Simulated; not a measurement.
Ideal-gas functions of CH5BrSi, SMILES `C[SiH2]Br` at 500 K and 1 bar, from a frequency run at PBE0-D4/def2-TZVP.

Molar mass 125.04 g/mol, point group Cs (symmetry number 1), electronic degeneracy 1, moments of inertia 33.256, 202.936, 227.109 u Å². Harmonic wavenumbers (cm⁻¹, unscaled): 166, 176, 414, 485, 654, 692, 748, 884, 897, 954, 1277, 1441, 1448, 2236, 2243, 3052, 3137, 3151.

Use S(trans) = R[1.5 ln M + 2.5 ln T − 1.1517]; rotational temperatures θ = 24.2544 K / I; S(rot) = R[ln(√π/σ · √(T³/θAθBθC)) + 1.5]; for each mode x = 1.438777 ν̃/T, S = R[x/(eˣ − 1) − ln(1 − e⁻ˣ)] and H = RT x/(eˣ − 1); 1 cm⁻¹ = 0.0119627 kJ/mol; R = 8.31446 J/(mol·K).

Task: By hand: the entropy, in J/(mol·K).

Result: Translation 179.8. Rotation: θ = 0.7293, 0.1195, 0.1068 K, giving 114.2. Vibration, mode by mode: 14.54, 14.06, 7.33, 6.19, 4.18, 3.84, 3.38, 2.48, 2.41, 2.12, 1.01, 0.69, 0.68, 0.10, 0.10, 0.01, 0.01, 0.01, in all 63.1. Electronic 0.0. Sum 357.1 J/(mol·K).

Task: By hand: H − E and G − E in kJ/mol, counted from the electronic energy.

Result: Zero-point energy ½ × 24055 × 0.0119627 = 143.9; thermal vibration 18.0; translation, rotation and pV give 4 RT = 16.6. H − E = 178.5 kJ/mol, and G − E = 178.5 − 500 × 357.1/1000 = -0.1 kJ/mol.

Vibration gives 18 % of the entropy.

Wall-clock times of runs on this molecule (8 atoms): PBE0-D4/def2-TZVP relaxation, 7.5 s; PBE0-D4/def2-TZVP vibrational analysis, 42 s. They ran on 2 threads (processor not recorded). The program was a development build.
